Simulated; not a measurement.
Relaxations of different proposals for one formula. GeCl(OH). Multiplicity 1 throughout.

Method: PBE/def2-TZVP, restricted as run.

```csv
,start,first stationary point,final structure,point group,ΔE (kcal/mol)
A,bent 90,minimum,"same bonds, bent, 96°; against B: another conformation, Cl–Ge–O–H torsions 180° against 0°",Cs,2.6
B,linear,minimum,"same bonds, bent, 99°",Cs,0.0
C,bent 120,minimum,"same bonds, bent, 96°; against B: another conformation, Cl–Ge–O–H torsions 180° against 0°",Cs,2.6
D,bent 150,minimum,"same bonds, bent, 96°; against B: another conformation, Cl–Ge–O–H torsions 180° against 0°",Cs,2.6
```

ΔE is the electronic energy of the final structure above the lowest one found. Bonds are judged by distance (1.2 times the sum of covalent radii, 1.32 for bridging hydrogen, 1.5 where pieces are held stiffly; atoms across a flat four-ring of two O, N, S or halogen bridges, and doubly bridged s-block atoms, are not joined). An optimiser finds the nearest stationary point, so a lower structure may exist.
